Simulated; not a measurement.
Correlation energies from several functionals, in hartree. Species: Al+ [Ne] 3s2; Cn [Rn] 5f14 6d10 7s2; Pb2+ [Hg]; N [He] 2s2 2p3. Calculated with a radial shooting solver on a logarithmic mesh with Libxc functionals: non-relativistic Kohn-Sham, r2SCAN, spin-polarised, spherical densities, point nucleus; meta-GGA in the generalised Kohn-Sham scheme. Every spin shell is full or empty, so the densities are truly spherical. Functionals are evaluated on that one density, not self-consistently.

| functional | Al+ | Cn | Pb2+ | N |
|---|---|---|---|---|
| PW92 | -0.93086 | -12.205 | -8.4613 | -0.42656 |
| Wigner | -0.61579 | -6.0871 | -4.3464 | -0.26713 |
| Chachiyo | -0.91355 | -12.085 | -8.3705 | -0.41284 |
| PBEsol | -0.50117 | -8.2435 | -5.5724 | -0.21512 |
| AM05 | -0.83787 | -11.581 | -7.9783 | -0.38034 |
| OP (B88) | -0.46356 | -6.1741 | -4.3138 | -0.19367 |
| TPSS | -0.42829 | -7.4180 | -4.9804 | -0.18410 |
| Tao-Mo | -0.38359 | -7.2939 | -4.8731 | -0.15283 |

Run times: 4 timed runs behind this needed 0.09 to 0.34 s of wall time each, on one thread (processor not recorded).
